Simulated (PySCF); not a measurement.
HBN, doublet, geometry from GFN2-xTB.

Here is a job for PySCF.
```python
from pyscf import gto, scf, mp

mol = gto.Mole()
mol.atom = '''
    B    -0.00000000   -0.00000000   -0.84064362
    N     0.00000000    0.00000000    0.40129173
    H     0.00000000    0.00000000    1.39417598
'''
mol.basis = 'cc-pvtz'
mol.spin = 1
mol.verbose = 4
mol.cart = True
mol.build()

mf = scf.UHF(mol)
mf.kernel()

pt = mp.MP2(mf)
pt.kernel()
print('E(MP2) = %.10f' % pt.e_tot)
mf.analyze()
```

**Question.** What does this run give for the number of basis functions, SCF-reference dipole moment, MP2 correlation energy, nuclear repulsion energy?

**Answer.** 
```yaml
number_of_basis_functions: 85
SCF-reference dipole moment: 0.11 D
MP2 correlation energy: -0.3005 Eh
nuclear_repulsion_energy: 19.8279 Eh
```

These values belong to the state on which the SCF converged, which isn't shown to be the lowest.
